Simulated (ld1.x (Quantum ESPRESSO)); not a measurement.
## Pt: excitation energies, all-electron against TM

ld1.x (Quantum ESPRESSO) 7.5 input, shortened:

```
&input
   title='Pt', zed=78., rel=1, dft='BLYP', iswitch=3,
   config='[Xe] 4f14 5d10 6s0 6p0'
 /
 &inputp
   pseudotype=2, tm=.true., lloc=-1, rcloc=1.05,
   nlcc=.false.
 /
3
6S  1  0   0.00   0.00  2.00  2.00  0.0
5P  2  1   6.00   0.00  1.30  1.30  0.0
5D  3  2  10.00   0.00  2.20  2.20  0.0
 &test
   configts(1)='5p6 5d10 6s0 6p0'
 /
```

Energies are relative to the spin-unpolarised reference configuration 5p6 5d10 6s0 6p0; without spin polarisation the order of configurations can differ from experiment. Not all tests gave a result: 4 of 7 tests not solved or not reliable. Left out of the table: 5p6 5d9 6s1 6p0 (pseudo-atom not self-consistent, printed error -9.3 meV); 5p6 5d8 6s1 6p0 (pseudo-atom not self-consistent, printed error -46 meV); 5p6 5d9 6s0.5 6p0 (pseudo-atom not self-consistent, printed error -3.4 meV); 5p6 5d9.5 6s0.5 6p0 (pseudo-atom not self-consistent, printed error -0.6 meV).

```csv
valence configuration,charge,ΔE all-electron (eV),error AE − PS (meV)
5p6 5d9 6s0 6p0,+1,9.149,+1.8
5p6 5d8 6s0 6p0,+2,29.027,+7.3
5p6 5d6 6s0 6p0,+4,106.658,+51
```

Levels in the configuration 5p6 5d9 6s0 6p0:

| level | all-electron (eV) | pseudo (eV) |
| --- | --- | --- |
| 5p | -64.245 | -64.246 |
| 5d | -14.229 | -14.225 |

Note: ghost states, extra bound levels that the all-electron valence spectrum of the same l lacks: s at -362.8 eV, s at -18.9 eV. A true bound ghost makes a file unfit for plane-wave use.

Time and hardware: the run behind this needed 4 s on one thread (processor not recorded).
